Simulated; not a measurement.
`[F][AlH][CH2][SiH3]` + PH₃ → `[F][AlH][PH2]` + `C[SiH3]`  (ligand exchange at the Al–C bond)

Gas-phase electronic energies from the program, PBE0-D4/def2-TZVP geometries. CCSD(T)/CBS adds triple-zeta CCSD(T) − MP2 to the extrapolated MP2 energy (def2 sets, frozen cores). This one scheme is used for every species. DFT in def2-TZVPP. One conformer a species, not always the lowest.

| level | ΔE (kJ/mol) | difference from CCSD(T)/CBS |
| --- | --- | --- |
| PBE-D4 | -40.1 | -5.8 |
| revPBE-D4 | -39.7 | -5.4 |
| PBE0-D4 | -38.8 | -4.5 |
| CAM-B3LYP-D4 | -31.6 | 2.7 |
| ωB97M-V | -31.0 | 3.3 |
| PBE | -41.6 | -7.3 |
| PBE0 | -40.3 | -6.0 |
| BHLYP | -34.7 | -0.4 |
| CAM-B3LYP | -33.1 | 1.2 |
| HF/def2-SVP | -30.6 | 3.7 |
| CCSD/def2-SVP | -27.0 | 7.3 |
| CCSD(T)/def2-SVP | -26.8 | 7.5 |
| MP2/def2-TZVPP | -31.7 | 2.6 |
| CCSD(T)/def2-TZVPP | -32.3 | 2.0 |
| HF/def2-QZVPP | -33.2 | 1.1 |
| MP2/CBS(def2) | -33.7 | 0.6 |
| CCSD(T)/CBS | -34.3 | 0 |

Largest T1 diagnostic among the species: 0.014.

Leaving LDA and LC-ωPBE aside and taking each functional with its dispersion term where it has one, the values spread over 9.1 kJ/mol, from PBE-D4 to ωB97M-V. LDA lies +3.5 kJ/mol from PBE without D4. At CCSD(T), def2-SVP lies +7.5 kJ/mol from the extrapolated value and def2-TZVPP +2.0 kJ/mol.

CCSD(T)/CBS has its own doubt, a few kJ/mol and more with outer-core shells, so smaller differences from it don't rank the levels.

Wall-clock times of runs on species here (4 to 10 atoms): CCSD(T)/def2-SVP single point (4 runs), 0.2 to 3.4 s each; PBE0-D4/def2-TZVP vibrational analysis (4 runs), 8.5 s to 2.7 min each. They ran on 2 to 4 threads of various Arm Neoverse and Intel Xeon processors (where recorded). Some hosts were shared with other jobs. The program was a development build.
